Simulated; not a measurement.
Calculated with an electronic-structure code (gas phase, PBE0-D4/def2-TZVP geometries, no zero-point term in ΔE). CCSD(T)/CBS adds triple-zeta CCSD(T) − MP2 to the extrapolated MP2 energy (def2 sets, frozen cores). DFT in def2-TZVPP. Each species was taken in one conformer, which may not be the lowest.

Consider the ligand exchange at the Si–C bond: `[SiH3]C1CCC1` + `OC(F)(F)F` → `FC(F)(F)O[SiH3]` + `C1CCC1`.

`[SiH3]C1CCC1`:

Z-matrix (Å, degrees):
```
Si
C 1 1.872
H 1 1.490 2 110.1
H 1 1.489 2 110.8 3 119.7
H 1 1.489 2 110.7 3 -119.7
C 2 1.552 1 114.2 3 -49.6
C 2 1.552 1 114.2 3 49.7
H 2 1.094 1 108.5 3 -180.0
C 6 1.539 2 88.8 1 98.6
H 6 1.093 2 111.3 1 -148.3
H 6 1.093 2 118.2 1 -22.2
H 7 1.093 2 111.4 1 148.3
H 7 1.093 2 118.2 1 22.2
H 9 1.091 6 117.5 2 138.2
H 9 1.092 6 111.6 2 -95.6
```

`OC(F)(F)F`:

```xyz
6

O     0.438   -0.999   -0.010
C    -0.247    0.151   -0.080
F    -0.470    0.683    1.129
F    -1.410   -0.088   -0.656
F     0.399    1.085   -0.793
H     1.290   -0.833    0.410
```

`FC(F)(F)O[SiH3]`:

Z-matrix (Å, degrees):
```
C
F 1 1.345
F 1 1.326 2 107.9
F 1 1.338 2 106.8 3 115.7
O 1 1.328 2 112.1 3 -121.4
Si 5 1.679 1 126.7 2 -39.5
H 6 1.480 5 109.6 1 75.2
H 6 1.481 5 109.5 1 -46.4
H 6 1.476 5 103.9 1 -165.8
```

`C1CCC1`:

Z-matrix (Å, degrees):
```
C
C 1 1.541
C 1 1.541 2 88.3
H 1 1.093 2 111.3 3 112.2
H 1 1.091 2 118.1 3 -121.3
C 2 1.541 1 88.3 3 -19.5
H 2 1.091 1 118.1 3 -140.8
H 2 1.093 1 111.3 3 92.7
H 3 1.091 1 118.1 2 140.8
H 3 1.093 1 111.3 2 -92.7
H 6 1.091 2 118.1 1 140.8
H 6 1.093 2 111.3 1 -92.7
```

```csv
level,ΔE (kJ/mol),difference from CCSD(T)/CBS
LDA (SPW92),-77.0,13.6
revPBE-D4,-74.6,16.0
r2SCAN-D4,-89.8,0.8
PBE0-D4,-81.2,9.4
ωB97M-V,-90.0,0.6
BLYP,-97.4,-6.8
r2SCAN,-91.0,-0.4
r2SCANh,-91.4,-0.8
CCSD(T)/def2-SVP,-82.8,7.8
SCS-MP2/def2-QZVPP,-96.3,-5.7
CCSD(T)/CBS,-90.6,0
```

Largest T1 diagnostic among the species: 0.012.

At CCSD(T), def2-SVP lies +7.8 kJ/mol from the extrapolated value and def2-TZVPP +0.6 kJ/mol. From PBE to PBE0 (25 % exact exchange), in def2-TZVPP and without D4, ΔE moves by −3.4 kJ/mol. In def2-TZVPP, CCSD(T) changes the Hartree–Fock value by +23.8 kJ/mol (the triples alone add +3.5 kJ/mol) and MP2 changes it by +23.6 kJ/mol.

CCSD(T)/CBS has its own doubt, a few kJ/mol and more with outer-core shells, so smaller differences from it don't rank the levels.

Wall-clock times of runs on species here (6 to 15 atoms): revPBE-D4/def2-TZVPP single point (4 runs), 1.3 to 3 s each; PBE0-D4/def2-TZVPP single point (4 runs), 1.6 to 5 s each; CCSD(T)/def2-SVP single point (4 runs), 1.8 to 11 s each; wB97M-V/def2-TZVPP single point (4 runs), 5.5 to 17 s each; PBE0-D4/def2-TZVP relaxation (4 runs), 16 to 48 s each; CCSD(T)/def2-TZVPP single point (4 runs), 16 s to 15 min each. They ran on 2 to 4 threads of Arm Neoverse V1 or Arm Neoverse V2 (where recorded). Some hosts were shared with other jobs. The program was a development build.
